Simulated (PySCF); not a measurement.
**A series of derivatives of [GaH3-][n+]1ccccc1**

Parent skeleton `[GaH3-:1][n+:2]1[cH:3][cH:4][cH:5][cH:6][cH:7]1`; one hydrogen on atom 1 is replaced by X. Hydrogens on one atom are averaged.

Computed data (PySCF): NMR shieldings at PBE0/pcSseg-1/GIAO, structure optimised with PBE0-D3(BJ)/def2-SVP. Fast rotation and ring inversion assumed for equivalent nuclei, isolated molecule, non-relativistic, one computed conformer.

Scale: GaH4- for ⁷¹Ga (σref 1710.18); ¹⁵N (σref 265.67) vs NH3; ¹³C (σref 184.41), ¹H (σref 31.27) against TMS (reference shieldings calculated alike).

Question: Give δ (ppm) for X = N=CH2, OCH3, SSiH3, CH=NH.

Answer: 
```tsv
X	SMILES	Ga1	N2	C3/C7	C4/C6	C5	H(Ga1)	H(C3)/H(C7)	H(C4)/H(C6)	H(C5)
N=CH2	C=[N][GaH2-][n+]1ccccc1	183.1	297.9	156.8	129.8	145.3	4.74	9.83	7.59	7.98
OCH3	C[O][GaH2-][n+]1ccccc1	235.9	298.2	155.3	130.1	145.7	4.86	8.85	7.56	8.01
SSiH3	[SiH3][S][GaH2-][n+]1ccccc1	248.8	292.6	154.8	130.4	146.0	5.04	9.05	7.61	8.04
CH=NH	[H]/N=[CH]\[GaH2-][n+]1ccccc1	214.8	300.1	154.9	130.5	145.2	4.64	8.85	7.54	7.95
```

Question: Which position responds most, and to which substituents?

Answer: Ga1: from 183.1 ppm with N=CH2 to 248.8 ppm with SSiH3.

Experimental scales use liquid or dissolved standards, which lie at an offset from isolated NH3 (liquid NH3: subtract about 20 ppm). Unscaled 15N shifts of sp2 nitrogen often come out too high even then, by a few to some tens of ppm.

Timing: 4 timed runs behind this (PBE0/pcSseg-1 NMR shielding; inputs of 18 to 19 atoms) needed 66 to 93 s of wall time each, on one thread of Arm Neoverse N1 or Arm Neoverse V1. The hosts were shared, so the times are rough.
